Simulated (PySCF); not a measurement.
Electron correlation in Po²⁺ (polonium, charge +2)

[Xe] 4f14 5d10 6s2 6p2, high-spin 3P determinant. All numbers are calculated (PySCF 2.14, scalar relativity through the core potential, in aug-cc-pwCVTZ-PP with ECP60MDF). Frozen: 5s2 5p6 5d10; 4 electrons correlated.

| level | correlation energy (mhartree) |
| --- | --- |
| CCSD | -51.26 |
| (T) | -0.90 |
| CCSD(T) | -52.16 |

Diagnostics: T1 = 0.0049, D1 = 0.0126, largest double amplitude 0.070.

Spin-orbit coupling is strong in this species (close to jj coupling), so the high-spin LS determinant is a model state, not a physical level.

Cost of the coupled-cluster step: about 29 core-seconds, for 4 correlated electrons.

Spin-orbit coupling is strong in this species, so the high-spin LS determinant is a model state.
